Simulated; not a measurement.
Results of a calculation; reference values are marked as such.
Mg, configuration [Ne] 3s1 4s1 (not the ground configuration). Level of theory: scalar-relativistic Kohn-Sham, r2SCAN, spin-polarised, spherical densities, finite nucleus; open shells are filled with parallel spins first; meta-GGA in the generalised Kohn-Sham scheme; Fermi nuclear charge, rms radius 3.057 fm (a radial shooting solver on a logarithmic mesh with Libxc functionals).

Unscreened Slater integrals over Kohn-Sham orbitals (hartree). They are taken over the spin-up orbitals.

F0(4s,4s): 0.10808
F0(4s,3s): 0.13648
G0(4s,3s): 0.0069813
F0(4s,2p): 0.14621
G1(4s,2p): 0.0025872
F0(4s,2s): 0.14614
G0(4s,2s): 0.0020002
F0(3s,3s): 0.32043
F0(3s,2p): 0.42431
G1(3s,2p): 0.025293
F0(3s,2s): 0.42367
G0(3s,2s): 0.019527
F0(2p,2p): 1.3478
F2(2p,2p): 0.60950
F0(2p,2s): 1.3224
G1(2p,2s): 0.79536
F0(2s,2s): 1.3106

Run time: the calculation behind this needed 0.19 s on one thread (processor not recorded).
